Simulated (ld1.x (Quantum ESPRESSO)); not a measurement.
**Building the ultrasoft potential for neptunium (Np) (PBEsol, scalar-relativistic).**

ld1.x (Quantum ESPRESSO) 7.5 input, shortened:

```
&input
   title='Np', zed=93., rel=1, dft='PBESOL', iswitch=3,
   config='[Rn] 5f4 6d1 7s1.75 7p0'
 /
 &inputp
   pseudotype=3, tm=.true., lloc=-1, rcloc=3.40,
   nlcc=.false.,
   which_augfun='PSQ', rmatch_augfun_nc=.true.
 /
8
6S  1  0   2.00   0.00  2.40  2.90  0.0
7S  2  0   1.75   0.00  2.40  2.90  0.0
6P  2  1   6.00   0.00  2.85  3.40  0.0
7P  3  1   0.00   0.00  2.85  3.40  0.0
6D  3  2   1.00   0.00  3.20  4.15  0.0
6D  3  2   0.00   0.40  3.20  4.15  0.0
5F  4  3   4.00   0.00  0.95  1.05  0.0
5F  4  3   0.00   3.70  0.95  1.05  0.0
 &test
   configts(1)='5f4 6s2 6p6 6d1 7s1.75 7p0'
 /
```

All-electron outer shells of the reference configuration (PBEsol, scalar-relativistic, ld1.x):

```tsv
shell	level (eV)	outermost node (bohr)	outermost maximum (bohr)
5p	-218.71	0.40	0.69
5d	-106.05	0.42	0.78
6s	-51.46	0.76	1.32
6p	-25.46	0.87	1.58
5f	-5.73	0.43	1.02
7s	-5.56	1.71	3.38
6d	-3.61	1.05	2.35
7p	-2.10	2.16	4.68
```

(1) Estimate the cutoffs (Ry, on a coarse ladder) from which the occupation-weighted sum of valence levels, in a spherical-Bessel basis at the reference potential, stays within 10 and 1 mRy of its value at 400 Ry.

(2) Does the potential have ghost states?

(3) Is the overlap operator S = 1 + Σ q|β⟩⟨β| positive definite (Bessel basis up to 400 Ry)?

(4) Which valence shell sets the plane-wave cutoff?

Answers

(1) 120 Ry and 200 Ry.

(2) No extra level below or beside the all-electron valence levels (s, p, d, f tested).

(3) Yes: its lowest eigenvalue is 0.09 (p channel).

(4) 5f: its level needs 140 Ry to come within 1 mRy, against 12 Ry for 7s.

Its largest configuration-test error is +0.7 meV (5f4 6s2 6p6 6d1 7s2 7p0). Test run stopped at test 2 of 7 (negative rho).

The calculation behind this took 2.1 s of wall time on one thread (processor not recorded).
